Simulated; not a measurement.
Reactions of `COC(C)(OC)OC`.

Gas-phase electronic energies from the program, PBE0-D4/def2-TZVP geometries. CCSD(T)/CBS is the MP2 limit (def2-TZVPP, def2-QZVPP) plus CCSD(T) − MP2 in def2-TZVPP, frozen cores. This one scheme is used for every species, atoms too. For atomizations the MP2-based limit and the directly extrapolated one differ by several kJ/mol either way, and by 10 to 25 for some Ge, Se and Sn compounds, so smaller differences from it don't rank the levels. DFT in def2-TZVPP. No spin–orbit coupling; open shells (•) take unrestricted orbitals. Spin–orbit coupling would lower the free atoms: a little for C, O. def2 core potentials past Kr. Bonds to In are less sure, by a few kJ/mol each and by 10 to 20 or more in all where they break to atoms, as the def2 sets lack core-valence functions. Each species was taken in one conformer, which may not be the lowest.

```
                                                                  reaction  PBE-D4 (kJ/mol)  PBE0-D4 (kJ/mol)  r2SCAN-D4 (kJ/mol)
                          `COC(C)(OC)OC` → `COC(OC)OC` + `[CH2]` (triplet)              450               442                 426
`COC(C)(OC)OC` + `C[O][In]([OH])[SH]` → `C[O][In]([SH])[O]C` + `COC(OC)OC`               68                72                  74
`COC(C)(OC)OC` + `C[O][Al]([OH])[Cl]` → `C[O][Al]([Cl])[O]C` + `COC(OC)OC`               66                68                  71
                              `COC(C)(OC)OC` + CH₄ → `COC(C)(C)OC` + CH₃OH               14                13                  19
                                  `COC(C)(OC)OC` + H₂ → `COC(C)OC` + CH₃OH              -39               -41                 -31
                            `COC(C)(OC)OC` + CH₃OH → `COC(OC)(OC)OC` + CH₄              -29               -31                 -37
                                   `COC(C)(OC)OC` + H₂ → `COC(OC)OC` + CH₄              -58               -60                 -56
                                      `COC(C)(OC)OC` → 5 C• + 12 H• + 3 O•             8057              7898                7891
```

Q: Give the CCSD(T)/CBS values in the same order. (Estimate.)

A: Computed: 449, 78, 76, 9, -38, -27, -54, 7873 kJ/mol.

Largest T1 diagnostic: 0.016, for `C[O][In]([OH])[SH]`.

Wall-clock times of runs on species here (2 to 21 atoms): PBE0-D4/def2-TZVPP single point (13 runs), 0.05 to 9 s each on 2 to 4 threads, plus one NVIDIA H100 GPU for 7 of the runs; r2SCAN-D4/def2-TZVPP single point (13 runs), 0.2 to 14 s each on 2 to 4 threads, plus one NVIDIA H100 GPU for 7 of the runs; CCSD(T)/def2-TZVPP single point (13 runs), 0.1 to 51 s each on 2 to 4 threads, plus one NVIDIA H100 GPU for 8 of the runs; PBE0-D4/def2-TZVP vibrational analysis (7 runs), 0.15 s to 5.2 min each on 2 to 4 threads, plus one NVIDIA H100 GPU for 2 of the runs. They ran on AMD EPYC 7R13 or Intel Xeon at 2.6 GHz (where recorded). Some hosts and some GPUs were shared, so the times are rough. The program was a development build.
